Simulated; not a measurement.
Values are calculated unless marked as measured or tabulated.
The terbium ion Tb+, 64 electrons, occupied as [Kr] 4d10 4f9 5s1.75 5p6 6s1 5f0.25 (fractional occupations, a model configuration). Level of theory: Dirac Kohn-Sham, PW91, spin-unpolarised, spherical densities, finite nucleus; open shells are shared between the two j in proportion to 2j + 1; Fermi nuclear charge, rms radius 5.06 fm (a radial shooting solver on a logarithmic mesh with Libxc functionals).

Spin-orbit splittings of the eigenvalues, e(l+1/2) - e(l-1/2), with zeta = 2 splitting/(2l+1) and mean radii in bohr:

shell  occ.  splitting (eV)  zeta (eV)  <r> j=l-1/2  <r> j=l+1/2
2p        6           746.8      497.9      0.07589      0.08283
3p        6           154.2      102.8       0.2286       0.2418
3d       10           33.64      13.46       0.2141       0.2182
4p        6           34.32      22.88       0.5528       0.5830
4d       10           6.197      2.479       0.6178       0.6285
4f        9          0.7918     0.2262       0.8811       0.8986
5p        6           4.459      2.972        1.489        1.590
5d        0          0.2961     0.1184        2.577        2.645
5f     0.25        0.001025  0.0002927        10.82        10.83
6p        0          0.4200     0.2800        4.502        4.756

The run behind this took 0.22 s of wall time on one thread (processor not recorded).
